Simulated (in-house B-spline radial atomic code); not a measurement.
Hs7+: [Rn] 5f13 6d1 7s1 (an excited or competing configuration)

Level of theory: Dirac-Hartree-Fock, average of configuration, Fermi nucleus of rms radius 5.96664 fm; calculated with a B-spline radial code for spherical atoms.

Screening seen three ways: the hydrogenic charge with the same mean radius, Z_r = [3n² - l(l+1)]/(2<r>), the one with the same energy, Z_e = n√(-2ε), and Slater's rules. Values are occupation-weighted means over j. An effective charge above Z reflects the relativistic contraction of the inner shells.

```tsv
shell	electrons	ε (eV)	<r> (bohr)	Z_r	Z_e	Slater
1s	2	-174580	0.01052	142.61	113.28	107.70
2s	2	-35152	0.04318	138.96	101.66	103.85
2p	6	-28218	0.04235	118.05	91.08	103.85
3s	2	-9494.7	0.1138	118.61	79.25	96.75
3p	6	-7583.2	0.1207	103.57	70.83	96.75
3d	10	-5897.1	0.1134	92.61	62.46	86.85
4s	2	-2777.2	0.2446	98.12	57.15	80.25
4p	6	-2139.6	0.2677	85.91	50.16	80.25
4d	10	-1513.4	0.2802	74.95	42.19	68.85
4f	14	-978.9	0.268	67.16	33.93	57.45
5s	2	-784.96	0.4909	76.39	37.98	50.35
5p	6	-570.23	0.5552	65.74	32.37	50.35
5d	10	-346.61	0.6378	54.09	25.24	36.85
6s	2	-216.48	1.013	53.29	23.93	19.20
5f	13	-153.99	0.7775	40.51	16.82	25.80
6p	6	-152.48	1.207	43.89	20.09	19.20
6d	1	-93.887	1.563	32.62	15.76	9.00
7s	1	-82.421	2.071	35.49	17.23	9.35
```

The least bound orbital is 7s1/2 at -82.42 eV, and it is also the most diffuse (<r> = 2.071 bohr). The part-filled 5f shell lies below the filled 6p shell in orbital energy.

Spin-orbit splittings of the orbital energies (j = l + 1/2 above j = l - 1/2 when positive): 2p 8838 eV, 3p 2135 eV, 3d 379.2 eV, 4p 605.1 eV, 4d 102 eV, 4f 29.16 eV, 5p 166.4 eV, 5d 24.74 eV, 5f 4.813 eV, 6p 36.93 eV, 6d 3.153 eV.

For the 1s electron the small component carries 18.8 % of the norm, the zero-frequency Breit interaction raises the level by 914.9 eV, self-energy by 702.7 eV, and vacuum polarisation lowers it by 229.6 eV.

The density falls to 0.001 bohr⁻³ at 3.221 bohr; Σ<r²> = 38.901 bohr² gives, by the non-relativistic formula and without the paramagnetism of open shells, a Langevin diamagnetic susceptibility of -30.81×10⁻⁶ cm³/mol.

Cost: the calculation behind this needed 1.2 s of wall time on one thread (processor not recorded).
